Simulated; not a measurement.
Reactions of F3Ga, SMILES `[F][Ga]([F])[F]`.

Isolated molecules relaxed with PBE0-D4/def2-TZVP; ΔE leaves out vibrations. CCSD(T)/CBS adds triple-zeta CCSD(T) − MP2 to the extrapolated MP2 energy (def2 sets, frozen cores). This one scheme is used for every species, atoms too. Functionals use def2-TZVPP. B3LYP here is the variant with VWN-RPA as its local correlation; programs differ in this. No spin–orbit coupling; open shells (•) take unrestricted orbitals. Spin–orbit coupling would lower the free atoms: a little for F; clearly for Ga. Elements past krypton have def2 core potentials. Bonds to Br, Ga, I, Se are less sure, by a few kJ/mol each and by 10 to 20 or more in all where they break to atoms, as the def2 sets lack core-valence functions. Scalar relativity is left out up to krypton. Each species was taken in one conformer, which may not be the lowest.

| reaction | B3LYP-D4 (kJ/mol) | HF/CBS(def2) (kJ/mol) | LDA (SPW92) (kJ/mol) |
| --- | --- | --- | --- |
| `[F][Ga]([F])[F]` + NH₃ → `[NH2][Ga]([F])[F]` + H–F | 26 | 39 | 13 |
| `[F][Ga]([F])[F]` + H₂O → `[OH][Ga]([F])[F]` + H–F | 16 | 27 | 9 |
| `[F][Ga]([F])[F]` + HI → `[F][Ga]([F])[I]` + H–F | -57 | -47 | -61 |
| `[F][Ga]([F])[F]` + H₂ → `[F][GaH][F]` + H–F | 34 | 39 | 20 |
| `[F][Ga]([F])[F]` + H₂Se → `[F][Ga]([F])[SeH]` + H–F | -40 | -20 | -49 |
| `[F][Ga]([F])[F]` → 3 F• + Ga• | 1367 | 985 | 1668 |
| `[F][Ga]([F])[F]` + `C[SeH]` → `C[Se][Ga]([F])[F]` + H–F | -42 | -16 | -50 |
| `[F][Ga]([F])[F]` + `O[SiH3]` → `[F][Ga]([F])[O][SiH3]` + H–F | 5 | 9 | 6 |
| `[F][Ga]([F])[F]` + HBr → `[F][Ga]([F])[Br]` + H–F | -51 | -45 | -53 |
| `[F][Ga]([F])[F]` + `N=C=O` → `O=C=[N][Ga]([F])[F]` + H–F | 2 | -1 | 2 |

(1) Give the CCSD(T)/CBS values in the same order. (An estimate is asked.)

Largest T1 diagnostic: 0.018, for `N=C=O`.

## Answers

(1) The program gave: 16, 11, -64, 31, -46, 1420, -48, -3, -56, -9 kJ/mol.

Wall-clock times of runs on species here (2 to 8 atoms): PBE0-D4/def2-TZVPP single point (20 runs), 0.05 to 4.6 s each; B3LYP-D4/def2-TZVPP single point (20 runs), 0.1 to 6.5 s each; PBE0-D4/def2-TZVP relaxation (20 runs), 0.15 to 43 s each; PBE0-D4/def2-TZVP vibrational analysis (20 runs), 0.15 s to 3 min each. They ran on 2 to 4 threads of various AMD EPYC and Arm Neoverse processors (where recorded). Some hosts were shared, and the program was a development build.
